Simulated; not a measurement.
Reaction (substitution at a C–C bond): `C/C=C(\F)[SiH3]` + `CS[SiH](O)F` → `CO[SiH](F)SC` + `C=C(F)[SiH3]`

Isolated molecules relaxed with PBE0-D4/def2-TZVP; ΔE leaves out vibrations. CCSD(T)/CBS adds triple-zeta CCSD(T) − MP2 to the extrapolated MP2 energy (def2 sets, frozen cores). DFT in def2-TZVPP. B3LYP here is the variant with VWN-RPA as its local correlation; programs differ in this. One conformer a species, not always the lowest.

```json
{"level": "ωB97X-V", "ΔE (kJ/mol)": "63.7", "difference from CCSD(T)/CBS": "-4.8"}
{"level": "ωB97M-V", "ΔE (kJ/mol)": "66.3", "difference from CCSD(T)/CBS": "-2.2"}
{"level": "PBE0", "ΔE (kJ/mol)": "70.8", "difference from CCSD(T)/CBS": "2.3"}
{"level": "B3LYP", "ΔE (kJ/mol)": "63.3", "difference from CCSD(T)/CBS": "-5.2"}
{"level": "MP2/def2-TZVPP", "ΔE (kJ/mol)": "72.6", "difference from CCSD(T)/CBS": "4.1"}
{"level": "SCS-MP2/def2-TZVPP", "ΔE (kJ/mol)": "66.5", "difference from CCSD(T)/CBS": "-2.0"}
{"level": "SCS-MP2/def2-QZVPP", "ΔE (kJ/mol)": "67.6", "difference from CCSD(T)/CBS": "-0.9"}
{"level": "HF/CBS(def2)", "ΔE (kJ/mol)": "56.7", "difference from CCSD(T)/CBS": "-11.8"}
{"level": "MP2/CBS(def2)", "ΔE (kJ/mol)": "74.4", "difference from CCSD(T)/CBS": "5.9"}
{"level": "CCSD/CBS(def2)", "ΔE (kJ/mol)": "67.7", "difference from CCSD(T)/CBS": "-0.8"}
{"level": "CCSD(T)/CBS", "ΔE (kJ/mol)": "68.5", "difference from CCSD(T)/CBS": "0"}
```

Largest T1 diagnostic among the species: 0.013.

In def2-TZVPP, CCSD(T) changes the Hartree–Fock value by +9.4 kJ/mol (the triples alone add +0.8 kJ/mol) and MP2 changes it by +15.3 kJ/mol.

CCSD(T)/CBS has its own doubt, a few kJ/mol and more with outer-core shells, so smaller differences from it don't rank the levels.

Wall times of runs on species here (9 to 13 atoms): PBE0-D4/def2-TZVPP single point (4 runs), 2.3 to 4.5 s each on 2 to 4 threads, plus one NVIDIA H100 GPU for one of the runs; PBE0-D4/def2-TZVP vibrational analysis (2 runs), 94 s to 2.8 min each on 2 to 4 threads. They ran on various AMD EPYC and Arm Neoverse processors (where recorded). Some hosts and some GPUs were shared, so the times are rough. The program was a development build.
